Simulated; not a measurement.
All-electron atom: Si4+ in [Ne].

All-electron calculation, non-relativistic Kohn-Sham, PBE, spin-polarised, spherical densities, point nucleus. Program: a radial shooting solver on a logarithmic mesh with Libxc functionals.

Energy parts (hartree):
total: -285.42809
kinetic: 285.07283
electron-nucleus: -660.35551
Hartree: 109.27954
exchange-correlation: -19.42496

Orbitals (lengths in bohr, moments of r in powers of bohr; r(90%) holds 90 % of the orbital's charge):
[
 {"orbital": "1s", "occ.": "2", "eigenvalue (hartree)": "-67.48041", "<r^4>": "0.0007267", "r(90%)": "0.199", "<r>": "0.1116"},
 {"orbital": "2s", "occ.": "2", "eigenvalue (hartree)": "-7.04300", "<r^4>": "0.2672", "r(90%)": "0.890", "<r>": "0.5661"},
 {"orbital": "2p", "occ.": "6", "eigenvalue (hartree)": "-5.45804", "<r^4>": "0.2746", "r(90%)": "0.891", "<r>": "0.5317"},
 {"orbital": "3s", "occ.": "0", "eigenvalue (hartree)": "-1.84470", "<r^4>": "17.68", "r(90%)": "2.54", "<r>": "1.728"}
]

The highest occupied level is 2p at -148.52 eV. The electron density at the nucleus is 1762 e/bohr^3. Summed over all electrons, <r^2> = 2.927 bohr^2, which gives a Langevin (diamagnetic) susceptibility term of -2.32 x 10^-6 cm^3/mol. Virial ratio -V/T = 2.00125. The density falls to 0.001 e/bohr^3 at r = 1.79 bohr.

The calculation behind this needed 2.5 s of wall time on one thread (processor not recorded).
